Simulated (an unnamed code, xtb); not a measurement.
One start, two levels: [C3H7Te]+ (intended: bonds 2 C–C, 7 C–H, 1 C–Te, 1 H–Te), torsions set: C1-C2-C3-H9 = 60 deg, H5-C1-C2-C3 = 120 deg.

```xyz
11

C      0.9892    -0.4624     0.7431
C     -0.2239     0.2468     0.2549
C     -0.5634     0.1067    -1.1852
Te    -1.0091     1.9069     1.3727
H      1.7011     0.2577     1.1520
H      1.5053    -0.9518    -0.0875
H      0.7698    -1.2061     1.5084
H     -1.1505    -0.0487     0.9229
H     -0.7302    -0.9477    -1.4220
H     -1.5051     0.6151    -1.4121
H      0.2168     0.4834    -1.8473
```
Charge +1, spin multiplicity 1.

With GFN2-xTB in xtb 6.7.1 the first stationary point (minimum) lies 2.47 kcal/mol below the start; the intended bonds are there; point group Cs.

**Question.** What does PBE0/def2-TZVP with def2 ECPs, restricted (unnamed code) give from the same start?

**Answer.** The same connectivity: the first stationary point (minimum) lies 5.46 kcal/mol below the start; the intended bonds are there; point group Cs.
Bond lengths (Å): C1–C2 1.489, C1–H5 1.097, C1–H6 1.095, C1–H7 1.088, C2–C3 1.489, C2–Te4 2.066, C2–H8 1.281, C3–H9 1.095, C3–H10 1.088, C3–H11 1.097, Te4–H8 1.900; angles (°): C2–C1–H5 107.4, C2–C1–H6 110.5, C2–C1–H7 113.7, H5–C1–H6 106.2, H5–C1–H7 108.7, H6–C1–H7 110.0, C1–C2–C3 117.9, C1–C2–Te4 120.5, C1–C2–H8 107.5, C3–C2–Te4 120.5, C3–C2–H8 107.5, Te4–C2–H8 64.3, C2–C3–H9 110.5, C2–C3–H10 113.7 (the first ones only). PBE0: Another start of this set ends 31.5 kcal/mol lower at this level (C[C+](C)[TeH]; C1). Bonds are judged by distance (1.2 times the sum of covalent radii, 1.32 for bridging hydrogen, 1.5 where pieces are held stiffly; atoms across a flat four-ring of two O, N, S or halogen bridges, and doubly bridged s-block atoms, are not joined).
